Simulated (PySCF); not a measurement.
The same groups moved round the core (azulene methoxy). Gas-phase values, no solvent. One relaxed conformer stands for each flexible species; it need not be the lowest. Strings in code marks are SMILES.

The S1–T1 gap (TDA) from two functionals at the same geometries (PBE0-D4/def2-SVP), both in PySCF: PBE-D3(BJ)/def2-TZVP and B3LYP-D3(BJ)/def2-TZVP. B3LYP has the VWN-RPA correlation part, as in Gaussian. Excitations are Tamm–Dancoff values on a coarser integration grid. The basis has no diffuse functions, so Rydberg states are missing or too high.

```
species                                       PBE-D3(BJ)/def2-TZVP (eV)
--------------------------------------------  -------------------------
`COc1cc2cccccc-2c1` (C–O–C–C torsion 0°)                           0.44
`COc1ccc2cccc-2cc1` (C–O–C–C torsion 0°)                           0.35
`c1ccc2cccc(cc1-2)OC` (C–O–C–C torsion 180°)                       0.53
```

Task: What does B3LYP-D3(BJ)/def2-TZVP give for each?

Result: 
- `COc1cc2cccccc-2c1` (C–O–C–C torsion 0°): 0.47
- `COc1ccc2cccc-2cc1` (C–O–C–C torsion 0°): 0.38
- `c1ccc2cccc(cc1-2)OC` (C–O–C–C torsion 180°): 0.55
Over these rows, drawn at random from the members with no instability flagged (it was tested for open shells, ions and some series alone), PBE minus B3LYP-D3(BJ): mean -0.02 eV, from -0.03 eV to -0.02 eV.
